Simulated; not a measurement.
Exchange energies: the exact (Fock) value of the Kohn-Sham orbitals and density-functional approximations, as 100 (|E| - |E exact|)/|E exact|, negative where the magnitude is too small. Species: Mg+ [Ne] 3s1; Rf4+ [Rn] 5f14; Hs2+ [Rn] 5f14 6d5 7s1. All-electron calculation, non-relativistic Kohn-Sham, exchange-only PBE, spin-polarised, spherical densities, point nucleus. Program: a radial shooting solver on a logarithmic mesh with Libxc functionals. Every spin shell is full or empty, so the densities are truly spherical. Functionals are evaluated on that one density, not self-consistently.

functional            Mg+      Rf4+      Hs2+
exact (hartree)  -15.8041  -527.065  -560.935
LDA                 -8.56     -3.36     -3.33
B88                 +0.15     +0.07     +0.04
PBE                 -0.42     -0.32     -0.34
PBEsol              -3.62     -1.60     -1.60
PW86                +0.77     -0.46     -0.50
AM05                -7.34     -3.20     -3.18
SOGGA               -3.67     -1.60     -1.61
G96                 +0.21     +0.49     +0.47
EV93                +1.85     -0.55     -0.59
r2SCAN              +0.18     -0.23     -0.26
MS2                 +0.34     -0.67     -0.70
Tao-Mo              +0.16     -0.81     -0.83
MVS                 -0.07     +0.04     +0.02

Cost: 3 timed runs behind this took 0.18 to 0.52 s of wall time each, on one thread (processor not recorded).
